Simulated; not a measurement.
Reactions of C₂H₇FGaN (`[CH3][GaH][NH]CF`).

Gas-phase electronic energies from the program, PBE0-D4/def2-TZVP geometries. CCSD(T)/CBS adds triple-zeta CCSD(T) − MP2 to the extrapolated MP2 energy (def2 sets, frozen cores). This one scheme is used for every species. DFT in def2-TZVPP. For Ga, Ge outer-core shells are correlated without core-valence functions, which leaves a few kJ/mol of doubt a bond. Scalar relativity is left out up to krypton. Each species was taken in one conformer, which may not be the lowest.

| reaction | HF/CBS(def2) (kJ/mol) | PBE-D4 (kJ/mol) |
| --- | --- | --- |
| `[CH3][GaH][NH]CF` → `[CH]F` + `[CH3][GaH][NH2]` | 326 | 390 |
| `[CH3][GaH][NH]CF` → `C[CH](F)[GaH][NH2]` | 28 | 22 |
| `[CH3][GaH][NH]CF` + `CC[SiH3]` → `[CH3][GaH][SiH3]` + `CCNCF` | 93 | 80 |
| `[CH3][GaH][NH]CF` + `OCS` → `FCOCS` + `[CH3][GaH][NH2]` | -4 | 4 |
| `[CH3][GaH][NH]CF` → `[CH3][Ga]([NH2])[CH2]F` | 7 | 2 |
| `[CH3][GaH][NH]CF` + CH₃NH₂ → `C[NH][GaH][CH3]` + `NCF` | 1 | -5 |
| `[CH3][GaH][NH]CF` + `C=C(O)S` → `C=C(O)SCF` + `[CH3][GaH][NH2]` | 10 | -3 |
| `[CH3][GaH][NH]CF` + H₂ → `C[NH][GaH][CH3]` + H–F | -60 | -53 |
| `[CH3][GaH][NH]CF` + CH₃OH → `[CH3][GaH][CH2]O` + `NCF` | 90 | 74 |
| `[CH3][GaH][NH]CF` + `[F][GeH3]` → `[CH3][GaH][GeH2][F]` + `NCF` | 20 | 5 |

Give the CCSD(T)/CBS values in the same order. (Estimate.)

The calculation gave: 369, 20, 97, 2, -5, -2, -2, -66, 85, 21 kJ/mol.

Largest T1 diagnostic: 0.018, for `[CH]F`.

Wall-clock times of runs on species here (2 to 13 atoms): PBE-D4/def2-TZVPP single point (21 runs), 0.1 to 3.8 s each; CCSD(T)/def2-TZVPP single point (21 runs), 0.1 s to 6.5 min each. They ran on 2 to 4 threads of various AMD EPYC, Arm Neoverse and Intel Xeon processors (where recorded). Some hosts were shared, and the program was a development build.
